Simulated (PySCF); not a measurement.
Ga(F)(OH)2(OH2) (FGaH₄O₃), SMILES O.[OH][Ga]([OH])[F] (of its parts, which are bonded in the computed structure), neutral, multiplicity 1.

Geometry optimised at ωB97X-D3(BJ)/def2-SVP. The structure was generated by enumeration; whether it is a known compound was not checked. The values are those of a single conformer.

Two levels are set side by side: PBE/def2-TZVP (PySCF) and PBE0/def2-TZVP (PySCF). Same geometry, gas phase. Differences are taken from unrounded values.

```csv
quantity,PBE0
orbital gap (eV),8.15
highest occupied level (eV),-8.66
lowest empty level (eV),-0.51
dipole moment (D),2.22
mean polarisability (bohr³),37.3
```

**Question.** What does PBE give, and how far is it from PBE0? (Estimate from the structure and the level; the computed values follow.)

**Answer.** 
```tsv
quantity	PBE	PBE minus PBE0
orbital gap (eV)	5.44	-2.71
highest occupied level (eV)	-6.90	1.76
lowest empty level (eV)	-1.46	-0.95
dipole moment (D)	2.21	-0.02
mean polarisability (bohr³)	40.5	3.1
```

PBE's occupied levels lie high since its potential decays too fast outside the molecule; exact exchange lowers them and widens the gap. Loosely held outer electrons make PBE densities more polarisable. Differences between two approximate levels are no errors against the true value.

Rough cost on one machine, each run with all the roots and properties that it gave: PBE0 against PBE within a factor of 2.
